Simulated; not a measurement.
Calculated with an electronic-structure code (gas phase, PBE0-D4/def2-TZVP geometries, no zero-point term in ΔE). CCSD(T)/CBS adds triple-zeta CCSD(T) − MP2 to the extrapolated MP2 energy (def2 sets, frozen cores). DFT in def2-TZVPP. B3LYP here is the variant with VWN-RPA as its local correlation; programs differ in this. HSE06 is defined as in plane-wave codes. Each species was taken in one conformer, which may not be the lowest.

`CC(=O)[SiH2][SiH3]` → `C=CO[SiH2][SiH3]`  (isomerisation)

CCSD(T)/CBS gives -52.5 kJ/mol.

(1) Another level gave -51.1 kJ/mol. Which?
A. B97M-V/def2-TZVPP
B. B3LYP/def2-TZVPP
C. BHLYP/def2-TZVPP
D. HSE06-D4/def2-TZVPP

Largest T1 diagnostic among the species: 0.015.

Results:

(1) B. B3LYP -51.1, HSE06-D4 -40.7, B97M-V -46.6, BHLYP -60.3 kJ/mol.

At CCSD(T), def2-SVP lies +24.6 kJ/mol from the extrapolated value and def2-TZVPP +2.5 kJ/mol. In def2-TZVPP, CCSD(T) changes the Hartree–Fock value by +14.1 kJ/mol (the triples alone add +3.4 kJ/mol) and MP2 changes it by +12.4 kJ/mol.

CCSD(T)/CBS has its own doubt, a few kJ/mol and more with outer-core shells, so smaller differences from it don't rank the levels.

Wall-clock times of runs on species here (13 atoms): PBE0-D4/def2-TZVPP single point (2 runs), 3 to 3.9 s each; CCSD(T)/def2-TZVPP single point (2 runs), 3.2 to 4 min each. They ran on 4 threads of Arm Neoverse V1 or Arm Neoverse V2. The hosts were shared, so the times are rough. The program was a development build.
